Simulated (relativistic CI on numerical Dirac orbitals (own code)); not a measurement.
## Fr20+: q coefficients and field-shift factors

Computed by Dirac-Coulomb-Breit CI, separate exchange-only KLI orbitals for each configuration, derivatives by finite differences, unscaled Slater integrals, QED left out (own radial code, finite nucleus).

Configuration list (outside the closed core [Kr] 4d10): 4f¹⁴5s²5p⁵, 4f¹⁴5s5p⁶, 4f¹⁴5s²5p⁴5d, 4f¹⁴5s5p⁵5d, 4f¹⁴5s²5p⁴5f, 4f¹³5s²5p⁶. Double excitations out of closed p, d and f shells are left out; levels of such configurations are missing from the list, as are those of other unlisted configurations, and high levels can miss mixing partners.

With x = (α/α₀)² − 1 an excitation energy changes as ω = ω₀ + qx; K = 2q/ω₀ is the relative enhancement. Terms are leading LS components, so labels can repeat. The field-shift factor is F = δν/δ⟨r²⟩ for the transition from the lowest level.

Lowest level 4f¹⁴5s²5p⁵ ²P°3/2.

```tsv
Level	ω₀ (cm⁻¹)	q (cm⁻¹)	K	F (GHz/fm²)
4f¹⁴5s²5p⁵ ²P°1/2	349597	472900	2.71	-165
4f¹⁴5s²5p⁴5d ⁴D3/2	669883	25570	0.0763	27.1
4f¹⁴5s²5p⁴5d ⁴P1/2	677746	54100	0.16	-64.8
4f¹⁴5s²5p⁴5d ⁴D5/2	678112	32350	0.0954	27
4f¹⁴5s²5p⁴5d ⁴F7/2	691576	28510	0.0824	27.7
4f¹⁴5s²5p⁴5d ²D3/2	728035	32230	0.0885	27.6
4f¹⁴5s²5p⁴5d ²P1/2	731481	192200	0.526	-345
4f¹⁴5s²5p⁴5d ²F7/2	734197	83740	0.228	31.6
4f¹⁴5s²5p⁴5d ⁴F9/2	738414	83960	0.227	32.8
4f¹⁴5s²5p⁴5d ²D5/2	796622	88010	0.221	32.5
4f¹⁴5s²5p⁴5d ²D3/2	819531	103900	0.253	23.8
4f¹⁴5s²5p⁴5d ²D5/2	835397	114000	0.273	19.3
4f¹⁴5s5p⁶ ²S1/2	862475	439100	1.02	-1040
4f¹⁴5s²5p⁴5d ⁴D1/2	998634	500300	1	-139
4f¹⁴5s²5p⁴5d ⁴D3/2	1019499	502100	0.985	-136
4f¹⁴5s²5p⁴5d ⁴F5/2	1040286	496100	0.954	-135
4f¹⁴5s²5p⁴5d ²G7/2	1045736	498600	0.954	-136
4f¹⁴5s²5p⁴5d ⁴D7/2	1073096	558700	1.04	-131
4f¹⁴5s²5p⁴5d ²P3/2	1090744	559000	1.02	-132
4f¹⁴5s²5p⁴5d ²F5/2	1099609	558800	1.02	-131
4f¹⁴5s²5p⁴5d ²G9/2	1101532	558000	1.01	-131
4f¹⁴5s²5p⁴5d ²D5/2	1113772	550900	0.989	-129
4f¹⁴5s²5p⁴5d ²P3/2	1122919	479000	0.853	-123
```

At this charge energies of transitions that change n are usually good to better than 1 %, and those within a shell (Δn = 0) to a few per cent.
